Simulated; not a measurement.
Program: an electronic-structure code.

The input (input.yaml):

```yaml
crystal:
  periodic: [false, false, false]
  atoms:
    - { symbol: Al, position_ang: [0.097635, -0.004873, 0.037297] }
    - { symbol: F, position_ang: [0.090494, 0.442131, 1.633031] }
    - { symbol: Cl, position_ang: [1.800217, 0.34787, -1.096175] }
    - { symbol: F, position_ang: [-1.356337, -0.131995, -0.718634] }
    - { symbol: Cl, position_ang: [0.337862, -2.363746, 0.891292] }
    - { symbol: H, position_ang: [0.296629, -1.803987, 2.053389] }
basis:
  gaussian: { orbitals: def2-SVP }
hamiltonian:
  xc: { name: BHLYP }
neb:
  order_check: false
  images: 7
  f_tol: 0.05
  max_iterations: 8
  final_atoms:
    - { symbol: Al, position_ang: [0.14593633, -0.52730737, -0.14250708] }
    - { symbol: F, position_ang: [0.15668881, -0.02117729, 1.76545924] }
    - { symbol: Cl, position_ang: [1.79173924, 0.45990159, -0.9419887] }
    - { symbol: F, position_ang: [-1.37038675, -0.03123274, -0.5477395] }
    - { symbol: Cl, position_ang: [0.33810835, -2.54925374, 0.46260649] }
    - { symbol: H, position_ang: [0.204414, -0.84553046, 2.20436954] }
  initial_path: idpp
  relax_end_points: true
```

Command:

```bash
$ dft run input.yaml --threads 2 --pin off --max-ram 3072MiB --backend cpu --events-out ev --progress --plain --runs-dir out
```

Task: What does the program answer?

Result: The input was rejected before any iteration.

```
Error: invalid value for `basis.gaussian`: such a run doesn't read neb.relax_end_points; remove what it names
```

Timing: the BHLYP/def2-SVP path search behind this (6 atoms in its input) lasted 0.03 s of wall time on 2 threads of Intel Xeon Platinum 8175M (Skylake/Cascade Lake). The host was shared, and the program was a development build.
